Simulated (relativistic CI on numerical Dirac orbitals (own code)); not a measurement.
**No³⁺ (5f13) in a crystal field**

Calculated by Dirac-Coulomb-Breit CI, KLI orbitals optimised for each configuration, model QED (radiative potential, 1s self-energy scaled to tabulated hydrogen-like ionisation energies), valence Slater integrals scaled by 0.8, one configuration in a parametric crystal field (own radial code).

Field parameters in Wybourne normalisation; cubic f-shell fields have B⁴₄ = √(5/14) B⁴₀ and B⁶₄ = −√(7/2) B⁶₀. The field is a parameter set, without covalency.

S is read from ⟨S²⟩ = S(S + 1).

Levels (cm⁻¹, degeneracy): 0 (2), 271 (2), 941 (4), 18618 (2), 18836 (4).

(1) Which field gives this pattern?
A. Oh, B40 = -940, B60 = 1980 cm⁻¹
B. Oh, B40 = 4050, B60 = 1390 cm⁻¹
C. Oh, B40 = 6880, B60 = 470 cm⁻¹
D. Oh, B40 = -3340, B60 = -1910 cm⁻¹

Answers

(1) A. Oh, B40 = -940, B60 = 1980 cm⁻¹, ground level with S = 0.50.
